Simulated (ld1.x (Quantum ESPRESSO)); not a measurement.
**tungsten (W) TM semilocal: all-electron and pseudo phase curves**

- Element: tungsten
- Generator: ld1.x (Quantum ESPRESSO) 7.5
- Type: norm-conserving Troullier–Martins (semilocal form)
- Functional: PBEsol
- Relativity: scalar-relativistic
- Frozen core: [Kr] 4d10 4f14
- Valence charge: 14
- Reference configuration: 5s2 5p6 5d4 6s1.75 6p0 (charge +0.25)
- Partial waves: 5s (bound): rc 1.25 bohr; 5p (bound): rc 1.35 bohr; 5d (bound): rc 2.25 bohr
- Local potential: the d channel
- Core correction: a·sin(br)/r model core inside 1.10 bohr

Occupied shells without a wave of their own: 6s. They enter only through the test configuration that unscreens the potential, and ld1.x also counts them in the model core charge.

The phase is arctan(r·u′/u) with u = r·R(r), unwrapped; energies in Ry, scanned from -8 to 5 Ry. A pole is an energy at which the radial function vanishes at the test radius. The pseudo phase is shifted by a multiple of π to meet the all-electron one at the reference energy, and phase errors are pseudo minus all-electron; the curves can meet again beyond the range given. Levels narrower than the energy grid can be missing from the lists of poles.

```csv
channel,radius (bohr),reference energy (Ry),"poles, all-electron","poles, pseudo",unbroken range about the reference energy with phases within 0.05 rad,phase error 1 Ry above the reference energy (rad)
s,2.46,-5.94,"-5.90, 2.90","-5.90, 2.65",below -0.7,-0.000
p,2.46,-3.31,"-3.15, 4.84","-3.15, 4.64",below 0.8,-0.000
d,2.46,-0.46,0.37,0.37,the whole range,+0.000
```

ld1.x takes every shell without a wave as core, so the model core holds the 6s electrons as well and exchange and correlation see them twice. This cancels in the reference configuration, but the file is broken for other ones, and its errors say nothing about a proper core correction.

Phases in the d channel:

```json
{"E (Ry)": "-8.00", "all-electron": "1.424", "pseudo": "1.424"}
{"E (Ry)": "-7.52", "all-electron": "1.419", "pseudo": "1.419"}
{"E (Ry)": "-7.04", "all-electron": "1.413", "pseudo": "1.413"}
{"E (Ry)": "-6.56", "all-electron": "1.407", "pseudo": "1.407"}
{"E (Ry)": "-6.08", "all-electron": "1.400", "pseudo": "1.400"}
{"E (Ry)": "-5.60", "all-electron": "1.392", "pseudo": "1.392"}
{"E (Ry)": "-5.12", "all-electron": "1.383", "pseudo": "1.383"}
{"E (Ry)": "-4.64", "all-electron": "1.372", "pseudo": "1.372"}
{"E (Ry)": "-4.16", "all-electron": "1.359", "pseudo": "1.359"}
{"E (Ry)": "-3.68", "all-electron": "1.342", "pseudo": "1.342"}
{"E (Ry)": "-3.20", "all-electron": "1.321", "pseudo": "1.321"}
{"E (Ry)": "-2.72", "all-electron": "1.292", "pseudo": "1.292"}
{"E (Ry)": "-2.24", "all-electron": "1.248", "pseudo": "1.248"}
{"E (Ry)": "-1.76", "all-electron": "1.173", "pseudo": "1.173"}
{"E (Ry)": "-1.28", "all-electron": "1.003", "pseudo": "1.003"}
{"E (Ry)": "-0.80", "all-electron": "0.320", "pseudo": "0.320"}
{"E (Ry)": "-0.32", "all-electron": "-1.143", "pseudo": "-1.142"}
{"E (Ry)": "0.16", "all-electron": "-1.502", "pseudo": "-1.502"}
{"E (Ry)": "0.64", "all-electron": "-1.633", "pseudo": "-1.633"}
{"E (Ry)": "1.12", "all-electron": "-1.716", "pseudo": "-1.716"}
{"E (Ry)": "1.60", "all-electron": "-1.791", "pseudo": "-1.791"}
{"E (Ry)": "2.08", "all-electron": "-1.881", "pseudo": "-1.882"}
{"E (Ry)": "2.56", "all-electron": "-2.018", "pseudo": "-2.021"}
{"E (Ry)": "3.04", "all-electron": "-2.287", "pseudo": "-2.297"}
{"E (Ry)": "3.52", "all-electron": "-2.931", "pseudo": "-2.969"}
{"E (Ry)": "4.00", "all-electron": "-3.810", "pseudo": "-3.847"}
{"E (Ry)": "4.48", "all-electron": "-4.234", "pseudo": "-4.254"}
{"E (Ry)": "4.96", "all-electron": "-4.418", "pseudo": "-4.431"}
```

Time and hardware: the calculation behind this took 3.1 s of wall time on one thread (processor not recorded).
